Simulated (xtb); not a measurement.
F3Sc, triplet, from a rough starting geometry (GFN-xTB shapes and energies of metal compounds can be far from the true ones) (the triplet is an excited state: with Sc(III), d0, the ground state is a closed-shell singlet).

Here is a job for xtb.
```
$ xtb mol.xyz --gfn 2 --uhf 2 --opt vtight --json

# file mol.xyz
4

Sc    -0.01373304     0.03031687    -0.07318878
F     -1.51324110    -0.95167411     0.07054303
F     -0.01363646     1.61663626    -0.66968062
F      1.49362939    -0.72750905     0.61883663
```

Task: Estimate the total energy at the end of the optimisation that GFN2-xTB (xtb) returns for this input.

Result: -15.2791 Eh

Task: What is the computed dipole moment (GFN2-xTB)?

Result: 0.01 D (xtb's thermal smearing spreads the hole over several close-lying levels, so the three fluorines stay equivalent; a triplet with whole occupations could distort and be polar)
